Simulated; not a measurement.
Species: a nucleus of charge 87.5 with 87 electrons. Configuration: [Rn] 7s1. Method: scalar-relativistic Kohn-Sham, LDA (Slater exchange, Perdew-Wang correlation), spin-polarised, spherical densities, point nucleus; open shells are filled with parallel spins first (spin-orbit coupling, left out, can overturn this in heavy ions); computed with a radial shooting solver on a logarithmic mesh with Libxc functionals.

Radial electron density D(r) = 4 pi r^2 rho(r):

r (bohr),D(r) (e/bohr),spin D(r)
0.0005732,7.864,0.000136
0.0006727,9.882,0.000170
0.0007894,12.38,0.000213
0.0009338,15.62,0.000267
0.001096,19.41,0.000329
0.001286,24.00,0.000404
0.001509,29.50,0.000492
0.001771,36.00,0.000593
0.002095,44.00,0.000714
0.002458,52.74,0.000840
0.002885,62.51,0.000972
0.003386,73.13,0.00110
0.003973,84.26,0.00122
0.0047,95.92,0.00131
0.005515,106.3,0.00134
0.006472,115.0,0.00130
0.007595,121.3,0.00117
0.008985,124.3,0.000923
0.01054,123.7,0.000590
0.01237,120.0,0.000206
0.01452,114.8,-0.000146
0.01704,110.6,-0.000345
0.02016,110.4,-0.000247
0.02365,116.8,0.000228
0.02776,129.9,0.00103
0.03257,147.1,0.00193
0.03823,162.4,0.00250
0.04522,169.3,0.00231
0.05307,163.5,0.00131
0.06227,149.1,0.000125
0.07308,136.0,-0.000151
0.08576,134.5,0.00124
0.1014,146.9,0.00370
0.119,159.7,0.00473
0.1397,156.7,0.00294
0.1639,134.0,0.000216
0.1924,106.5,0.000793
0.2276,95.10,0.00593
0.2671,103.8,0.00915
0.3134,112.6,0.00525
0.3678,103.3,-0.000488
0.4316,77.71,0.00326
0.5106,51.37,0.0165
0.5992,38.19,0.0205
0.7031,33.66,0.00763
0.8251,29.62,-0.00361
0.9683,22.93,0.0109
1.145,15.54,0.0451
1.344,10.71,0.0576
1.577,8.047,0.0304
1.851,6.257,-0.00872
2.19,4.442,-0.00500
2.57,2.808,0.0676
3.016,1.575,0.179
3.539,0.8455,0.270
4.153,0.4844,0.296
4.912,0.2930,0.249
5.765,0.1726,0.164
6.765,0.08492,0.0838
7.939,0.03223,0.0321
9.316,0.008979,0.00897
11.02,0.001612,0.00161
12.93,0.0002108,0.000211

D(r) has 4 maxima, at r = 0.00943, 0.0456, 0.126, 0.316 bohr, and minima at 0.0188, 0.0804, 0.226 bohr, inside which lie 1.86, 10.91, 30.07 electrons.

Time and hardware: the calculation behind this took 0.33 s (wall time) on one thread (processor not recorded).
